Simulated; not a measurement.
Reactions of `C[CH]1[AlH][SiH]1C`.

Gas-phase electronic energies from the program, PBE0-D4/def2-TZVP geometries. CBS: MP2 limit from def2 TZ/QZ plus the TZ coupled-cluster correction, frozen cores. This one scheme is used for every species, atoms too. DFT in def2-TZVPP. Open shells (•) are unrestricted, without spin–orbit coupling. Spin–orbit coupling would lower the free atoms: a little for Al, C, Si. One conformer a species, not always the lowest.

| reaction | CCSD/CBS(def2) (kcal/mol) | PBE-D4 (kcal/mol) | r2SCAN-D4 (kcal/mol) | CCSD(T)/CBS(def2) (kcal/mol) |
| --- | --- | --- | --- | --- |
| `C[C@H]1[AlH][Si@@H]1C` → Al• + 3 C• + 9 H• + Si• | 1153.2 | 1182.5 | 1174.0 | 1168.0 |
| `C[C@H]1[AlH][Si@@H]1C` → `C=[CH][Al]([CH3])[SiH3]` | -16.3 | -10.9 | -12.4 | -15.4 |
| `C[C@H]1[AlH][Si@@H]1C` + `CN[Si](N)(F)F` → `CN[Si](F)(F)NC` + `C[CH]1[AlH][SiH2]1` | 19.0 | 18.4 | 19.5 | 19.3 |
| `C[C@H]1[AlH][Si@@H]1C` + H₂ → `C[CH]1[AlH][SiH2]1` + CH₄ | -7.8 | -6.2 | -6.5 | -6.7 |
| `C[C@H]1[AlH][Si@@H]1C` → `C[SiH]1[CH2][AlH]1` + `[CH2]` (triplet) | 98.3 | 103.4 | 95.7 | 101.2 |

Largest T1 diagnostic: 0.018, for Al•.

Wall times of runs on species here: CCSD(T)/def2-TZVPP single point (9 runs), 0.1 s to 14 min each. They ran on 2 to 4 threads of various AMD EPYC and Arm Neoverse processors (where recorded), plus one NVIDIA H100 GPU for one of the runs. Some shared hosts and GPUs; development build.
